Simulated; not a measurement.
Input for the program:
Input:
```yaml
crystal:
  periodic: [false, false, false]
  atoms:
    - {symbol: I, position_ang: [0.00000000, 0.00000000, 0.00000000]}
basis:
  gaussian:
    orbitals: def2-SV_P_.json
hamiltonian:
  xc: pbe
magnetization: {spin_polarized: true, initial_magnetization: 1}
```
The basis file holds def2-SV(P) in the JSON format of the Basis Set Exchange.

**Question.** What does this run give for the <S^2>, number of basis functions?

**Answer.** 
The <S^2> comes out as 0.751 and the number of basis functions is 26.
